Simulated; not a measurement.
Question: The mean radii <r> (bohr) of the occupied orbitals of an atom or ion are listed with their occupations. Calculated with a radial shooting solver on a logarithmic mesh with Libxc functionals: scalar-relativistic Kohn-Sham, PBE, spin-unpolarised, spherical densities, point nucleus.

| orbital | occ. | <r> |
|---|---|---|
| 1s | 2 | 0.01138 |
| 2s | 2 | 0.04771 |
| 2p | 6 | 0.04627 |
| 3s | 2 | 0.1223 |
| 3p | 6 | 0.1288 |
| 3d | 10 | 0.1174 |
| 4s | 2 | 0.2447 |
| 4p | 6 | 0.2610 |
| 4d | 1 | 0.2587 |

Name the element and its charge.

Answer: Z = 103, lawrencium, charge +66: Lr66+ in [Kr] 4d1. The 1s radius gives Z: for a bare nucleus <r> = (2 gamma + 1)/(2Z) with gamma = sqrt(1 - (Z/c)^2), 0.01126 bohr for Z = 103, and screening makes it slightly larger (0.01138 here). The occupations add up to 37, and the charge is Z minus that.

Cost: the calculation behind this needed 0.11 s of wall time on one thread (processor not recorded).
